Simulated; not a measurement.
Reaction (ligand exchange at a Zn–N bond): `[OH][Zn][N]([SiH3])[SiH3]` + `CNC` → `C[N](C)[Zn][OH]` + `[SiH3]N[SiH3]`

Program: an electronic-structure code. Geometries: PBE0-D4/def2-TZVP. ΔE: electronic, gas phase. CCSD(T)/CBS is the MP2 limit (def2-TZVPP, def2-QZVPP) plus CCSD(T) − MP2 in def2-TZVPP, frozen cores. This one scheme is used for every species. DFT in def2-TZVPP. Scalar relativity is left out up to krypton. One conformer a species, not always the lowest.

```json
{"level": "PBE0-D4", "ΔE (kcal/mol)": "8.6"}
{"level": "BHLYP", "ΔE (kcal/mol)": "8.3"}
```

(1) What does CCSD(T)/CBS give? (Best estimate.)

Largest T1 diagnostic among the species: 0.016.

Answers

(1) The program gave: +9.2 kcal/mol. The listed levels differ from it by -0.6, -0.9 kcal/mol.

From BLYP to BHLYP (50 % exact exchange), in def2-TZVPP and without D4, ΔE moves by +2.2 kcal/mol. At CCSD(T), def2-SVP lies +2.0 kcal/mol from the extrapolated value and def2-TZVPP +0.1 kcal/mol. In def2-TZVPP, CCSD(T) changes the Hartree–Fock value by −1.1 kcal/mol (the triples alone add +0.0 kcal/mol) and MP2 by −1.4 kcal/mol.

CCSD(T)/CBS has its own doubt, a few kJ/mol, so smaller differences from it don't rank the levels.

Wall-clock times of runs on species here (10 to 12 atoms): CCSD(T)/def2-SVP single point (2 runs), 1.4 to 3.7 s each on 2 threads; PBE0-D4/def2-TZVP vibrational analysis (4 runs), 67 s to 3.8 min each on 2 to 4 threads. They ran on AMD EPYC 9R45 or Arm Neoverse V1 (where recorded). Some hosts were shared with other jobs. The program was a development build.
